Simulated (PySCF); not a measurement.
Constitutional and geometric isomers with formula CH3BN2. All species are isolated molecules in the gas phase. One relaxed conformer stands for each flexible species; it need not be the lowest. Strings in code marks are SMILES. All members: neutral, multiplicity 1. Level: PBE-D3(BJ)/def2-TZVP // r2SCAN-D4/def2-TZVP (PySCF). Delta-SCF ions had no search for a lower state.  The removal energy is E(N − 1 electrons) − E(N electrons) at the parent's geometry; ε(HOMO) is measured against the vacuum level.

| species | −ε(HOMO) (eV) | vertical ionisation energy (Delta-SCF) (eV) |
|---|---|---|
| `N=C=BN` (C–B–N–H torsion 0°) | 4.08 | 7.36 |
| `[H]/N=B/N=C` (C–N–B–N torsion 180°) | 6.02 | 9.35 |
| `[H]/N=C\B=N` (N–B–C–N torsion 0°) | 6.41 | 10.02 |
| `[H]/N=C\N=B` (B–N–C–N torsion 179°) | 6.50 | 10.16 |
| `BN=C=N` (H–B–N–C torsion 1°) | 6.70 | withheld |
| `N#CBN` (C–B–N–H torsion 180°) | 7.86 | 11.27 |

**Question.** Fit vertical ionisation energy (Delta-SCF) = a + b·x to the 5 complete rows by least squares, with x = −ε(HOMO) in eV. Give a, b and the rms residual, and predict the withheld value.

**Answer.** Means of the 5 rows: x̄ = 6.174, ȳ = 9.632 eV. Σ(x − x̄)² = 7.4131 and Σ(x − x̄)(y − ȳ) = 7.8264, so b = 1.056 and a = ȳ − b·x̄ = 3.112 eV. The rms residual is 0.135 eV. At x = 6.7 the line gives 10.19 eV. The run for `BN=C=N` (H–B–N–C torsion 1°) gave 9.93 eV, so the line is off by 0.26 eV, within twice the rms residual.

Codes: PySCF.
